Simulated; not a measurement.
Reactions of BrCl$_{2}$Ga, SMILES `[Cl][Ga]([Cl])[Br]`.

Isolated molecules relaxed with PBE0-D4/def2-TZVP; ΔE leaves out vibrations. CCSD(T)/CBS is the MP2 limit (def2-TZVPP, def2-QZVPP) plus CCSD(T) − MP2 in def2-TZVPP, frozen cores. DFT in def2-TZVPP. Elements past krypton have def2 core potentials. For Br, Ga, In outer-core shells are correlated without core-valence functions, which leaves a few kJ/mol of doubt a bond. Scalar relativity is left out up to krypton. Each species was taken in one conformer, which may not be the lowest.

```csv
reaction,ωB97X-V (kJ/mol)
`[Cl][Ga]([Cl])[Br]` + `[OH][In]([SH])[SH]` → `[OH][Ga]([Cl])[Br]` + `[SH][In]([SH])[Cl]`,-37
`[Cl][Ga]([Cl])[Br]` + `C[N](C)[Zn][O][SiH3]` → `[SiH3][O][Ga]([Cl])[Cl]` + `C[N](C)[Zn][Br]`,-37
`[Cl][Ga]([Cl])[Br]` + `FC1BO1` → `[Cl][GaH][Br]` + `FC1OB1Cl`,31
`[Cl][Ga]([Cl])[Br]` + `NCC1CO1` → `[NH2][Ga]([Cl])[Br]` + `ClCC1CO1`,53
```

Give the CCSD(T)/CBS values in the same order. (Best estimate.)

Computed: -35, -39, 33, 46 kJ/mol.

Largest T1 diagnostic: 0.016, for `FC1BO1`.

Wall-clock times of runs on species here: PBE0-D4/def2-TZVP vibrational analysis (12 runs), 33 s to 6.3 min each. They ran on 2 to 4 threads of AMD EPYC 7R13 or Arm Neoverse V1 (where recorded), plus one NVIDIA H100 GPU for 2 of the runs. Some shared hosts and GPUs; development build.
